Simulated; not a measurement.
Results of a calculation; reference values are marked as such.
Q: Isoelectronic series with 82 electrons, all held in the configuration [Hg] 6p2, which need not be the ground one along the series. Level of theory: non-relativistic Kohn-Sham, PBEsol, spin-polarised, spherical densities, point nucleus; open shells are filled with parallel spins first (spin-orbit coupling, left out, can overturn this in heavy ions) (a radial shooting solver on a logarithmic mesh with Libxc functionals). Total energies (hartree) and screening constants sigma, defined by e = -(Z - sigma)^2 / (2 n^2) hartree (* marks an orbital that is empty in some or all of the ions):

| ion | E (hartree) | 6p down* | 6p up | 6s down |
|---|---|---|---|---|
| Pb | -19523.1776 | 79.230 | 78.689 | 77.180 |
| Fr5+ | -22469.3193 | 74.832 | 74.604 | 73.572 |
| U10+ | -25639.5878 | 72.972 | 72.786 | 71.770 |
| Bk15+ | -29032.7655 | 71.766 | 71.600 | 70.574 |
| No20+ | -32648.2307 | 70.887 | 70.734 | 69.694 |
| Cn30+ | -40544.6272 | 69.662 | 69.523 | 68.457 |
| Ts35+ | -44825.1251 | 69.212 | 69.077 | 67.999 |

Estimate the row of Bh25+.

A: E (hartree) -36485.6027; 6p down* 70.208; 6p up 70.063; 6s down 69.010.

Time and hardware: 8 timed runs behind this took 0.15 to 0.17 s of wall time each (median 0.17 s), on one thread (processor not recorded).
